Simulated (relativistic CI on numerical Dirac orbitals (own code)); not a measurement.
One change at a time: Rn IX

Base calculation: Dirac-Coulomb-Breit CI, separate exchange-only KLI orbitals for each configuration, a model potential for QED, unscaled Slater integrals.

CI space (outside the closed core [Kr] 4d10 4f14 5s2): 5p⁶5d¹⁰, 5p⁶5d⁹6s, 5p⁶5d⁹5f, 5p⁶5d⁹6p, 5p⁶5d⁹5g, 5p⁶5d⁹6d, 5p⁶5d⁹7s, 5p⁵5d¹⁰5f, 5p⁶5d⁹7p, 5p⁶5d⁹6f. Double excitations out of closed p, d and f shells are left out; levels of such configurations are missing from the list, as are those of other unlisted configurations, and high levels can miss mixing partners.

Variants: (1) Breit term removed; (2) QED terms removed. Shifts of the energy above 5p⁶5d¹⁰ ¹S0, in cm⁻¹, for the lowest level and the first level of each name with at least 55 % of one term (blank where a level changes its place among those of its configuration and J or its character, or is not in the variant):

| Level | Base | Δ(1) | Δ(2) |
| --- | --- | --- | --- |
| 5p⁶5d¹⁰ ¹S0 | 0 | 0 | 0 |
| 5p⁶5d⁹6s ³D3 | 285654 | -522 | -952 |
| 5p⁶5d⁹6s ³D1 | 322734 | +228 | -1042 |
| 5p⁶5d⁹6p ³P°2 | 412047 | -1042 | -170 |
| 5p⁶5d⁹6p ³F°2 | 449616 | -285 | -256 |
| 5p⁶5d⁹6p ³F°4 | 468484 | -379 | -201 |
| 5p⁶5d⁹6p ¹D°2 | 473820 | -384 | -200 |
| 5p⁶5d⁹6p ¹P°1 | 474913 | -325 | -205 |
| 5p⁶5d⁹6p ³D°3 | 478492 | -369 | -198 |
| 5p⁶5d⁹6p ³P°0 | 499309 | +349 | -290 |
| 5p⁶5d⁹6p ³D°2 | 514334 | +381 | -287 |
| 5p⁶5d⁹5f ³P°0 | 557765 | +344 | -44 |
| 5p⁶5d⁹5f ³P°1 | 562080 | +438 | -50 |
| 5p⁶5d⁹5f ³P°2 | 569695 | +573 | -62 |
| 5p⁶5d⁹5f ³H°6 | 573359 | +599 | -58 |
| 5p⁶5d⁹5f ³H°5 | 575869 | +451 | -45 |
| 5p⁶5d⁹5f ³F°4 | 585065 | +511 | -52 |
| 5p⁶5d⁹5f ³G°5 | 589998 | +600 | -59 |
| 5p⁶5d⁹5f ³D°1 | 597533 | +768 | -86 |
| 5p⁶5d⁹5f ³H°4 | 612042 | +1146 | -126 |
| 5p⁶5d⁹5f ³F°2 | 618560 | +1184 | -133 |
| 5p⁶5d⁹6d ³S1 | 640003 | -75 | -78 |

At this charge configurations can still be misplaced by up to about 7 % of their energy. Levels and lines within the n = 5 or 6 shells can be off by up to 10 % or somewhat more, and those that change n by about 2 %, since core polarisation is missing. Levels that differ in their count of f electrons can be misplaced by several ten thousand cm⁻¹, since the correlation energy of f electrons is missing or only estimated; rates across such gaps can be off by orders of magnitude.

Ionisation energy from the two ground configurations alone: base 153.876 eV. The NIST ASD value (theoretical) is 154 eV.

LS names give the leading component of a level, which can be under half, so a name can repeat, a term be missing and a line seem to break the LS rules.

Cost: 3 timed runs behind this took 0.69 to 0.81 s of wall time each, on one thread of Intel Xeon 6975P-C (Granite Rapids). The hosts were shared with other jobs, which can slow a run.
